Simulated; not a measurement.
The gradient vanishes at this geometry of [B(OH)4]−.

```xyz
9

B     -0.0938     0.0000    -0.1814
O      0.0481     0.0000     1.3336
H     -0.8559     0.0000     1.6852
O      1.3238     0.0000    -0.6709
H      1.8704     0.0000     0.1305
O     -0.8568     1.1760    -0.6640
H     -0.2895     1.9412    -0.4846
O     -0.8568    -1.1760    -0.6640
H     -0.2895    -1.9412    -0.4846
```
Charge -1, spin multiplicity 1.

Question: Is this stationary point a minimum or a saddle point for PBE-D3(BJ)/def2-TZVPD, restricted? Give the evidence from the Hessian.

Answer: First-order saddle, 111i cm⁻¹. Modes (cm⁻¹): 111i, 119, 271, 322, 345, 389, 452, 464, 472, 698, 802, 832 (the lowest ones). The lowest imaginary mode moves mainly H7, H9, H3, H5. Stepping along it and relaxing lowers the energy by 0.59 kJ/mol: the bonds are kept, in a shape that is tetrahedral (that point against this one: another conformation, H–O–B–O torsions 14/17/30/45/72/88° against 0/48/59/68°), and the point group is then C1 (minimum). The finite-difference Hessian keeps the D3 coordination weights fixed. Another start of this set ends 5.63 kJ/mol lower than the final point (tetrahedral; that end against this one: another conformation, H–O–B–O torsions 32/86° against 14/17/30/45/72/88°; S4).
